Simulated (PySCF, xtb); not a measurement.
C2H8ClNSi, SMILES [SiH2]([C@@H](N)C)Cl.

GFN2-xTB in xtb at its own geometry gives an orbital gap of 4.58 eV and a dipole moment of 2.03 D.

Geometry optimised at B3LYP-D3(BJ)/def2-SVP. The structure was generated by enumeration; whether it is a known compound was not checked. One conformer was computed; it need not be the lowest.

Problem. What does PBE/def2-TZVP run with PySCF give? (An estimate is asked for; the answer gives what the named calculation found.)

Solution. gap 4.92 eV (levels -5.62 and -0.70 eV), dipole 2.11 D.
